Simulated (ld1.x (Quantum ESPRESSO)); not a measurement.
# bromine (Br): PAW pseudisation with LDA (PZ), scalar-relativistic reference atom.

- Element: bromine
- Generator: ld1.x (Quantum ESPRESSO) 7.5
- Type: PAW
- Functional: LDA (PZ)
- Relativity: scalar-relativistic
- Frozen core: [Ar] 3d10
- Valence charge: 7
- Reference configuration: 4s1 4p6
- Partial waves: 4s (bound): rcut 1.00, rcutus 1.30 bohr; 4s channel at 0.45 Ry: rcut 1.00, rcutus 1.30 bohr; 4p (bound): rcut 1.15, rcutus 1.50 bohr; 4p channel at 0.05 Ry: rcut 1.15, rcutus 1.50 bohr; 4d channel at 0.05 Ry: rcut 1.30, rcutus 1.80 bohr; 4d channel at 1.1 Ry: rcut 1.30, rcutus 1.80 bohr
- Local potential: all-electron potential smoothed inside 1.00 bohr (lloc = -1)
- Core correction: Bessel-smoothed model core inside 1.20 bohr
- Augmentation charge: GAUSS, radius 0.85 bohr

All-electron outer shells of the reference configuration (LDA (PZ), scalar-relativistic, ld1.x):

| shell | level (eV) | outermost node (bohr) | outermost maximum (bohr) |
| --- | --- | --- | --- |
| 3p | -174.76 | 0.21 | 0.48 |
| 3d | -68.53 | – | 0.43 |
| 4s | -21.12 | 0.67 | 1.41 |
| 4p | -8.60 | 0.70 | 1.64 |

(1) Does this generation succeed?

## Answers

(1) No. ld1.x (Quantum ESPRESSO) 7.5 stopped with "new_paw_hamiltonian: negative rho": the spherical valence density built from the smooth waves and the augmentation charge turned negative at some radius.

The calculation behind this lasted 0.21 s of wall time on one thread (processor not recorded).
